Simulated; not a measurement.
Reaction (ligand exchange at the Si–C bond): `O[SiH2]C(F)Br` + `[CH3][AlH][OH]` → `[CH3][AlH][O][SiH2]O` + `FCBr`

Gas-phase electronic energies from the program, PBE0-D4/def2-TZVP geometries. CCSD(T)/CBS is the MP2 limit (def2-TZVPP, def2-QZVPP) plus CCSD(T) − MP2 in def2-TZVPP, frozen cores. DFT in def2-TZVPP. B3LYP here is the variant with VWN-RPA as its local correlation; programs differ in this. For Br outer-core shells are correlated without core-valence functions, which leaves a few kJ/mol of doubt a bond. Scalar relativity is left out up to krypton. One conformer a species, not always the lowest.

```tsv
level	ΔE (kcal/mol)	difference from CCSD(T)/CBS
PBE-D4	-31.3	3.6
r2SCAN-D4	-34.6	0.3
PBE0-D4	-33.6	1.3
B3LYP-D4	-35.2	-0.3
ωB97X-V	-34.8	0.1
ωB97M-V	-34.6	0.3
B2PLYP	-36.4	-1.5
PBE	-31.9	3.0
r2SCAN	-34.7	0.2
PBE0	-34.1	0.8
B3LYP	-36.2	-1.3
HF/def2-TZVPP	-42.1	-7.2
MP2/def2-TZVPP	-35.9	-1.0
SCS-MP2/def2-TZVPP	-36.8	-1.9
CCSD/def2-TZVPP	-36.6	-1.7
CCSD(T)/def2-TZVPP	-35.6	-0.7
HF/def2-QZVPP	-42.6	-7.7
MP2/def2-QZVPP	-35.7	-0.8
SCS-MP2/def2-QZVPP	-36.6	-1.7
HF/CBS(def2)	-42.7	-7.8
MP2/CBS(def2)	-35.2	-0.3
CCSD/CBS(def2)	-35.9	-1.0
CCSD(T)/CBS	-34.9	0
```

Largest T1 diagnostic among the species: 0.012.

The D4 term adds +1.0 kcal/mol with B3LYP and +0.5 kcal/mol with PBE0; it sums over pairs of atoms, weighted by their polarisabilities, and B3LYP, whose exchange is more repulsive, gets the larger term. In def2-TZVPP, CCSD(T) changes the Hartree–Fock value by +6.5 kcal/mol (the triples alone add +1.0 kcal/mol) and MP2 changes it by +6.2 kcal/mol. From PBE to PBE0 (25 % exact exchange), in def2-TZVPP and without D4, ΔE moves by −2.2 kcal/mol.

CCSD(T)/CBS has its own doubt, a few kJ/mol and more with outer-core shells, so smaller differences from it don't rank the levels.

Wall-clock times of runs on species here (5 to 12 atoms): PBE-D4/def2-TZVPP single point (4 runs), 0.8 to 3.1 s each; B3LYP-D4/def2-TZVPP single point (4 runs), 1.1 to 6 s each; wB97X-V/def2-TZVPP single point (4 runs), 2.3 to 10 s each; wB97M-V/def2-TZVPP single point (4 runs), 2.9 to 14 s each; PBE0-D4/def2-TZVP relaxation (4 runs), 6.5 s to 2.5 min each; CCSD(T)/def2-TZVPP single point (4 runs), 4.7 s to 4.1 min each. They ran on 2 to 4 threads of Arm Neoverse V1 or Arm Neoverse V2 (where recorded). Some hosts were shared, so the times are rough. The program was a development build.
